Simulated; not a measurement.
Reactions of `CCC=O`.

Isolated molecules relaxed with PBE0-D4/def2-TZVP; ΔE leaves out vibrations. CBS: MP2 limit from def2 TZ/QZ plus the TZ coupled-cluster correction, frozen cores. This one scheme is used for every species, atoms too. DFT in def2-TZVPP. Open shells (•) are unrestricted, without spin–orbit coupling. Spin–orbit coupling would lower the free atoms: a little for C, O. def2 core potentials past Kr. For Sn, Te outer-core shells are correlated without core-valence functions, so the limit isn't a true one: a few kJ/mol of doubt a bond, and 10 to 20 or more in all where bonds break to atoms. Each species was taken in one conformer, which may not be the lowest.

```tsv
reaction	PBE0-D4 (kcal/mol)	ωB97M-V (kcal/mol)	PBE-D4 (kcal/mol)
`CCC=O` + `C=CS` → `C=CSC=O` + ethane	-8.4	-6.4	-10.9
`CCC=O` + ethylmethylamine → `CCCCNC` + `C=O`	9.4	8.7	9.7
`CCC=O` + `NBN` → `NBNC=O` + ethane	-10.7	-9.4	-11.3
`CCC=O` + H₂S → `O=CCS` + CH₄	0.6	1.2	-0.6
`CCC=O` + `[SiH3][TeH]` → `CC[Te][SiH3]` + `C=O`	8.6	8.7	7.8
`CCC=O` → 3 C• + 6 H• + O•	976.2	973.4	995.7
`CCC=O` + `C[O][Sn]([CH3])([F])[SH]` → `C[O][Sn]([CH3])([F])[S]C` + acetaldehyde	3.5	3.8	2.8
`CCC=O` + `CCCC(=O)O` → `CCCC(=O)OC` + acetaldehyde	9.1	8.9	8.7
`CCC=O` → acetaldehyde + `[CH2]` (triplet)	102.7	104.0	104.6
`CCC=O` + silanol → `O=CC[SiH2]O` + CH₄	-16.3	-16.2	-16.9
```

Question: Give the CCSD(T)/CBS values in the same order. (An estimate is asked.)

Answer: Computed: -6.5, 8.2, -8.5, 1.5, 6.1, 970.2, 3.4, 9.3, 103.6, -15.4 kcal/mol.

Largest T1 diagnostic: 0.016, for `C=CSC=O`.

Wall times of runs on species here (3 to 19 atoms): PBE0-D4/def2-TZVPP single point (22 runs), 0.25 to 6 s each on 2 to 4 threads, plus one NVIDIA H100 GPU for 5 of the runs; PBE0-D4/def2-TZVP vibrational analysis (17 runs), 1.7 s to 5.2 min each on 2 to 4 threads, plus one NVIDIA H100 GPU for one of the runs. They ran on various AMD EPYC, Arm Neoverse and Intel Xeon processors (where recorded). Some hosts and some GPUs were shared with other jobs. The program was a development build.
